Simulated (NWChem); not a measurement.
AlPH6O2; SMILES of its parts P.[OH][AlH][OH]

```xyz
10

Al    -0.0655    -0.8147     0.4307
H      0.1293    -0.8394     2.0082
O      1.1180    -1.4812    -0.6282
H      1.9060    -1.9285    -0.3172
O     -1.6772    -0.7349    -0.1805
H     -1.9070    -1.1026    -1.0357
P      0.1177     1.7314    -0.0641
H     -0.9209     2.4998     0.5191
H     -0.1324     2.0526    -1.4223
H      1.1899     2.6366     0.1618
```
Atoms are numbered in this order, from 1.

Level: PBE0/def2-SVP (NWChem), optimised geometry, unscaled harmonic frequencies. 

| frequency (cm⁻¹) | IR intensity (km/mol) |
|---|---|
| 56 | 4.7 |
| 106 | 8.6 |
| 130 | 0.5 |
| 198 | 13.6 |
| 220 | 25.6 |
| 252 | 11.4 |
| 272 | 156.9 |
| 351 | 71.6 |
| 385 | 3.8 |
| 539 | 157.7 |
| 601 | 213.3 |
| 605 | 264.8 |
| 698 | 81.6 |
| 769 | 84.9 |
| 894 | 155.9 |
| 992 | 30.1 |
| 1113 | 11.5 |
| 1117 | 9.3 |
| 1929 | 206.2 |
| 2456 | 33.6 |
| 2487 | 17.3 |
| 2498 | 13.9 |
| 3973 | 78.2 |
| 3986 | 79.5 |

- zero-point energy: 38.0 kcal/mol
- thermal correction to the enthalpy at 298.15 K (with zero-point energy): 44.1 kcal/mol
- heat capacity Cv: 28.2 cal/(mol K)
- entropy at 298.15 K and 1 atm (symmetry number 1): 89.2 cal/(mol K)
- dipole moment: 3.30 D

Rigid rotor and harmonic oscillator; modes under 100 cm⁻¹ make the entropy uncertain.
